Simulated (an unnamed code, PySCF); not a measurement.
C2H8FNSi, SMILES [SiH2]([C@H](N)C)F. Atoms are numbered in the order given.

```xyz
13

C      1.4815     1.1950     0.8472
C      0.8864    -0.0049     0.1205
N      0.8103    -1.1505     1.0143
Si    -0.8732     0.3779    -0.4254
F     -1.5174    -1.0167    -0.9834
H      0.8986     1.4343     1.7505
H      2.5149     0.9826     1.1706
H      1.5207     2.0882     0.2037
H      1.4922    -0.1841    -0.7971
H      0.4309    -1.9624     0.5313
H      1.7369    -1.4118     1.3499
H     -1.7080     0.8437     0.7165
H     -0.9001     1.3676    -1.5422
```

Coordinates come from a PBE0-D3(BJ)/def2-SVP optimisation. The structure was generated by enumeration; whether it is a known compound was not checked. One conformer was computed; it need not be the lowest.

Two levels are set side by side: PBE-D3(BJ)/def2-SVP (unnamed code) and PBE0-D3(BJ)/def2-SVP (unnamed code). Each level has its own optimised geometry; the coordinates shown are those of the second. Frequencies come from the Hessian of PySCF at each geometry. Differences are taken from unrounded values.

| quantity | PBE0-D3(BJ) |
|---|---|
| mean bond length (Å) | 1.328 |
| bond C1–C2 (Å) | 1.524 |
| bond C2–N3 (Å) | 1.455 |
| bond C2–Si4 (Å) | 1.882 |
| bond Si4–F5 (Å) | 1.634 |
| bond C1–H6 (Å) | 1.101 |
| bond C1–H7 (Å) | 1.103 |
| bond C1–H8 (Å) | 1.102 |
| bond C2–H9 (Å) | 1.114 |
| bond N3–H10 (Å) | 1.018 |
| bond N3–H11 (Å) | 1.019 |
| bond Si4–H12 (Å) | 1.489 |
| bond Si4–H13 (Å) | 1.493 |
| highest harmonic wavenumber (cm⁻¹) | 3615 |
| mean harmonic wavenumber (cm⁻¹) | 1371 |
| zero-point energy (kcal/mol) | 64.69 |

Task: What does PBE-D3(BJ) give, and how far is it from PBE0-D3(BJ)? (An estimate is asked for; the answer gives what the named calculation found.)

Result: 
```
quantity                            PBE-D3(BJ)  PBE-D3(BJ) minus PBE0-D3(BJ)
----------------------------------  ----------  ----------------------------
mean bond length (Å)                     1.338                         0.010
bond C1–C2 (Å)                           1.532                         0.009
bond C2–N3 (Å)                           1.466                         0.011
bond C2–Si4 (Å)                          1.894                         0.013
bond Si4–F5 (Å)                          1.650                         0.015
bond C1–H6 (Å)                           1.109                         0.008
bond C1–H7 (Å)                           1.112                         0.009
bond C1–H8 (Å)                           1.110                         0.008
bond C2–H9 (Å)                           1.124                         0.010
bond N3–H10 (Å)                          1.028                         0.010
bond N3–H11 (Å)                          1.030                         0.010
bond Si4–H12 (Å)                         1.501                         0.012
bond Si4–H13 (Å)                         1.505                         0.012
highest harmonic wavenumber (cm⁻¹)        3478                          -137
mean harmonic wavenumber (cm⁻¹)           1324                           -47
zero-point energy (kcal/mol)             62.48                         -2.21
```

Exact exchange shortens and stiffens bonds; PBE has none. Differences between two approximate levels are no errors against the true value.
